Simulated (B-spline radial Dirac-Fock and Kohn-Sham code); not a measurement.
## X-ray scattering factor of U²⁰⁺

System: the U²⁰⁺ ion in the configuration [Xe] 4f14 5d4.

These are calculated numbers from a radial atomic solver; the model is Dirac-Fock orbitals of the configuration average with a finite nucleus. f₀ is the Fourier transform of the spherical electron density, S the Waller-Hartree incoherent function, and s = sin θ/λ.

| s (Å⁻¹) | f₀ | S |
| --- | --- | --- |
| 0 | 72.000 | 0.000 |
| 0.05 | 71.779 | 0.187 |
| 0.1 | 71.125 | 0.734 |
| 0.15 | 70.062 | 1.602 |
| 0.2 | 68.629 | 2.734 |
| 0.25 | 66.877 | 4.062 |
| 0.3 | 64.864 | 5.522 |
| 0.35 | 62.652 | 7.055 |
| 0.4 | 60.303 | 8.617 |
| 0.45 | 57.878 | 10.177 |
| 0.5 | 55.430 | 11.717 |
| 0.6 | 50.635 | 14.711 |
| 0.7 | 46.175 | 17.577 |
| 0.8 | 42.170 | 20.297 |
| 0.9 | 38.633 | 22.838 |
| 1 | 35.520 | 25.172 |
| 1.1 | 32.761 | 27.294 |
| 1.2 | 30.291 | 29.226 |
| 1.4 | 26.044 | 32.669 |
| 1.6 | 22.574 | 35.749 |
| 1.8 | 19.810 | 38.590 |
| 2 | 17.683 | 41.236 |
| 2.5 | 14.348 | 47.044 |
| 3 | 12.280 | 51.584 |
| 3.5 | 10.463 | 54.935 |
| 4 | 8.788 | 57.446 |
| 5 | 6.362 | 61.049 |
| 6 | 5.135 | 63.558 |

f₀ starts at the number of electrons, 72, and has fallen to half at s ≈ 0.98 Å⁻¹. The sum of ⟨r²⟩ over the electrons is 12.03 bohr².
